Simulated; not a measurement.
Born–Oppenheimer molecular dynamics of H$_{12}$O$_{4}$Si$_{5}$ (21 atoms, charge 0, multiplicity 1). It starts from a relaxed structure.

Computed with RKS PBE0-D4/6-31G.

```json
{
 "ensemble": "NVT, Nosé–Hoover chain",
 "time step": "0.5 fs",
 "steps asked": "150",
 "set temperature": "300 K",
 "thermostat": "time constant 300 fs, chain length 1",
 "seed": "630083"
}
```

Frames 1 fs apart, positions in Å.

Velocities at 20.0 fs (Å/ps):

```
Si -1.06 -2.17 1.35
O -7.05 -1.38 4.47
Si 3.40 1.77 -1.90
H 4.37 9.90 -8.72
H 0.84 -4.13 9.48
H 12.40 6.42 0.14
O -0.07 -0.14 -1.01
Si -0.65 3.61 0.17
H -2.19 7.78 -10.28
H -9.53 2.05 -4.56
H -13.43 12.94 5.84
O 2.51 -0.43 0.60
Si 1.91 1.56 -0.80
H 6.19 3.17 3.92
H 25.10 -12.15 6.58
H -14.46 -17.42 10.18
O -1.61 -4.83 0.14
Si 0.88 -1.37 -1.75
H -23.82 5.27 -8.06
H -11.29 7.54 -5.34
H -0.30 -8.62 15.49
```

```xyz
21
Properties=species:S:1:pos:R:3 time_fs=20.0 energy_less_start_eV=0.375 T=148
Si -0.691 -0.668 0.272
O -0.742 -0.550 1.958
Si -0.667 0.281 3.420
H -2.025 0.367 4.109
H 0.272 -0.443 4.286
H -0.162 1.650 3.196
O 0.827 -0.843 -0.406
Si 2.443 -0.850 -0.765
H 2.716 -2.035 -1.629
H 2.787 0.404 -1.536
H 3.248 -0.897 0.526
O -1.329 0.692 -0.384
Si -2.175 1.647 -1.474
H -3.691 1.653 -1.031
H -1.580 3.094 -1.440
H -2.070 1.013 -2.909
O -1.577 -2.055 -0.126
Si -2.225 -3.561 -0.162
H -2.476 -4.091 1.260
H -3.511 -3.536 -0.859
H -1.211 -4.481 -0.885
21
Properties=species:S:1:pos:R:3 time_fs=21.0 energy_less_start_eV=0.344 T=161
Si -0.692 -0.671 0.273
O -0.749 -0.552 1.962
Si -0.663 0.283 3.418
H -2.019 0.376 4.100
H 0.274 -0.449 4.298
H -0.149 1.659 3.196
O 0.826 -0.843 -0.407
Si 2.442 -0.847 -0.765
H 2.715 -2.028 -1.639
H 2.778 0.406 -1.540
H 3.235 -0.884 0.531
O -1.327 0.692 -0.383
Si -2.173 1.648 -1.475
H -3.680 1.657 -1.029
H -1.557 3.078 -1.433
H -2.085 0.998 -2.894
O -1.579 -2.059 -0.126
Si -2.224 -3.562 -0.163
H -2.499 -4.085 1.250
H -3.525 -3.528 -0.866
H -1.214 -4.489 -0.868
21
Properties=species:S:1:pos:R:3 time_fs=22.0 energy_less_start_eV=0.293 T=181
Si -0.694 -0.674 0.275
O -0.756 -0.554 1.965
Si -0.660 0.285 3.416
H -2.011 0.385 4.088
H 0.279 -0.456 4.312
H -0.135 1.671 3.195
O 0.825 -0.844 -0.407
Si 2.442 -0.843 -0.765
H 2.715 -2.022 -1.649
H 2.769 0.407 -1.543
H 3.221 -0.872 0.532
O -1.325 0.692 -0.382
Si -2.171 1.650 -1.476
H -3.660 1.662 -1.030
H -1.538 3.054 -1.428
H -2.100 0.988 -2.873
O -1.579 -2.062 -0.125
Si -2.223 -3.565 -0.165
H -2.521 -4.079 1.236
H -3.542 -3.521 -0.876
H -1.222 -4.494 -0.849
21
Properties=species:S:1:pos:R:3 time_fs=23.0 energy_less_start_eV=0.256 T=196
Si -0.695 -0.677 0.276
O -0.763 -0.555 1.967
Si -0.657 0.287 3.415
H -2.003 0.393 4.074
H 0.284 -0.464 4.327
H -0.120 1.685 3.194
O 0.822 -0.844 -0.407
Si 2.442 -0.839 -0.765
H 2.717 -2.017 -1.659
H 2.761 0.408 -1.546
H 3.208 -0.860 0.532
O -1.322 0.691 -0.381
Si -2.170 1.652 -1.477
H -3.633 1.669 -1.034
H -1.522 3.025 -1.425
H -2.115 0.982 -2.847
O -1.579 -2.062 -0.125
Si -2.222 -3.568 -0.166
H -2.541 -4.072 1.221
H -3.559 -3.515 -0.888
H -1.233 -4.498 -0.829
21
Properties=species:S:1:pos:R:3 time_fs=24.0 energy_less_start_eV=0.259 T=195
Si -0.696 -0.681 0.278
O -0.769 -0.557 1.968
Si -0.654 0.289 3.413
H -1.994 0.401 4.060
H 0.289 -0.470 4.342
H -0.106 1.697 3.193
O 0.819 -0.844 -0.406
Si 2.443 -0.835 -0.765
H 2.720 -2.013 -1.667
H 2.754 0.409 -1.547
H 3.196 -0.849 0.531
O -1.320 0.691 -0.381
Si -2.169 1.654 -1.478
H -3.603 1.677 -1.039
H -1.508 2.993 -1.423
H -2.129 0.980 -2.818
O -1.578 -2.061 -0.124
Si -2.221 -3.571 -0.168
H -2.560 -4.065 1.206
H -3.573 -3.509 -0.901
H -1.246 -4.503 -0.808
21
Properties=species:S:1:pos:R:3 time_fs=25.0 energy_less_start_eV=0.303 T=177
Si -0.697 -0.685 0.280
O -0.776 -0.560 1.968
Si -0.650 0.291 3.413
H -1.988 0.409 4.046
H 0.292 -0.476 4.354
H -0.092 1.706 3.192
O 0.815 -0.844 -0.404
Si 2.443 -0.831 -0.765
H 2.725 -2.008 -1.673
H 2.749 0.411 -1.548
H 3.187 -0.839 0.529
O -1.318 0.691 -0.380
Si -2.168 1.655 -1.480
H -3.574 1.688 -1.044
H -1.496 2.963 -1.423
H -2.142 0.980 -2.792
O -1.576 -2.059 -0.123
Si -2.221 -3.575 -0.169
H -2.578 -4.058 1.192
H -3.582 -3.504 -0.913
H -1.258 -4.509 -0.790
21
Properties=species:S:1:pos:R:3 time_fs=26.0 energy_less_start_eV=0.360 T=155
Si -0.698 -0.690 0.282
O -0.782 -0.562 1.968
Si -0.647 0.294 3.412
H -1.984 0.416 4.033
H 0.291 -0.478 4.364
H -0.080 1.712 3.192
O 0.810 -0.844 -0.402
Si 2.444 -0.828 -0.765
H 2.732 -2.003 -1.676
H 2.744 0.414 -1.550
H 3.181 -0.830 0.528
O -1.316 0.691 -0.378
Si -2.167 1.657 -1.481
H -3.550 1.702 -1.048
H -1.483 2.938 -1.425
H -2.155 0.980 -2.771
O -1.574 -2.055 -0.122
Si -2.222 -3.579 -0.171
H -2.596 -4.053 1.182
H -3.583 -3.501 -0.924
H -1.270 -4.519 -0.773
21
Properties=species:S:1:pos:R:3 time_fs=27.0 energy_less_start_eV=0.386 T=144
Si -0.700 -0.695 0.283
O -0.788 -0.565 1.966
Si -0.643 0.296 3.411
H -1.983 0.424 4.022
H 0.287 -0.477 4.370
H -0.070 1.712 3.192
O 0.805 -0.844 -0.400
Si 2.445 -0.824 -0.766
H 2.739 -1.998 -1.676
H 2.741 0.418 -1.550
H 3.178 -0.822 0.528
O -1.314 0.691 -0.377
Si -2.166 1.658 -1.482
H -3.535 1.719 -1.050
H -1.468 2.921 -1.430
H -2.166 0.978 -2.759
O -1.572 -2.051 -0.121
Si -2.223 -3.584 -0.173
H -2.613 -4.050 1.176
H -3.577 -3.498 -0.934
H -1.277 -4.532 -0.761
21
Properties=species:S:1:pos:R:3 time_fs=28.0 energy_less_start_eV=0.354 T=157
Si -0.701 -0.699 0.285
O -0.793 -0.567 1.964
Si -0.638 0.299 3.411
H -1.987 0.432 4.013
H 0.280 -0.473 4.372
H -0.061 1.707 3.192
O 0.800 -0.845 -0.397
Si 2.445 -0.820 -0.767
H 2.748 -1.992 -1.674
H 2.740 0.423 -1.551
H 3.179 -0.815 0.529
O -1.312 0.690 -0.376
Si -2.164 1.659 -1.482
H -3.533 1.739 -1.047
H -1.450 2.915 -1.437
H -2.177 0.975 -2.759
O -1.569 -2.046 -0.119
Si -2.225 -3.588 -0.174
H -2.629 -4.048 1.175
H -3.563 -3.497 -0.942
H -1.281 -4.550 -0.752
21
Properties=species:S:1:pos:R:3 time_fs=29.0 energy_less_start_eV=0.282 T=186
Si -0.703 -0.704 0.287
O -0.798 -0.570 1.961
Si -0.634 0.301 3.411
H -1.993 0.440 4.005
H 0.270 -0.467 4.370
H -0.054 1.697 3.193
O 0.794 -0.845 -0.394
Si 2.446 -0.816 -0.768
H 2.758 -1.985 -1.669
H 2.739 0.430 -1.551
H 3.182 -0.809 0.531
O -1.311 0.690 -0.374
Si -2.162 1.659 -1.482
H -3.543 1.762 -1.041
H -1.430 2.919 -1.447
H -2.186 0.969 -2.768
O -1.566 -2.041 -0.118
Si -2.227 -3.592 -0.176
H -2.645 -4.048 1.179
H -3.542 -3.498 -0.950
H -1.281 -4.571 -0.748
```

Of the whole run (75 fs, mean temperature of the second half 192 K): The conserved energy stayed within 0.11 meV per atom of its start (net change 0.062 meV per atom), so the integration is sound. The mean temperature of the second half is 36 % below the set value. A run of 0.075 ps of so small a system gives no equilibrium averages. Limits of this set-up: no polarisation functions.

The run took 13 min on 4 threads of Arm Neoverse V1, with other jobs on the host, peak memory 0.44 GiB.
